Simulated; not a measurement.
The numbers below are computed, except where a source is named.
Lr3.5+, configuration [Hg] 5f14 6p(up 2.75, down 2.75) (fractional occupations, a model configuration).

Code: a radial shooting solver on a logarithmic mesh with Libxc functionals. Model: scalar-relativistic Kohn-Sham, LDA (Slater exchange, Perdew-Wang correlation), spin-polarised, spherical densities, finite nucleus; Fermi nuclear charge, rms radius 5.95 fm (estimated from 0.836 A^(1/3) + 0.57 fm).

Energy parts (hartree):
| part | energy |
|---|---|
| total | -37471.5728 |
| kinetic | 46560.7986 |
| electron-nucleus | -97061.7265 |
| Hartree | 13592.8071 |
| exchange-correlation | -563.4521 |

Orbitals (lengths in bohr, moments of r in powers of bohr; r(90%) holds 90 % of the orbital's charge):
orbital  occ.  eigenvalue (hartree)  r(90%)
1s          2             -5647.330  0.0215
2s          2             -1106.040  0.0754
2p          6             -876.7987  0.0761
3s          2             -289.8412   0.183
3p          6             -227.7772   0.196
3d         10             -183.0568   0.186
4s          2             -79.34675   0.380
4p          6             -59.17330   0.421
4d         10             -42.14083   0.444
4f         14             -25.23815   0.443
5s          2             -19.52214   0.753
5p          6             -12.96635   0.866
5d         10              -7.04066    1.02
5f         14              -1.66415    1.54
6s          2              -3.83487    1.66
6p        5.5              -2.30622    2.11

The highest occupied level is 5f at -45.284 eV. The electron density at the nucleus is 1.773e+07 e/bohr^3 (large components only).

The run behind this took 0.33 s on one thread (processor not recorded).
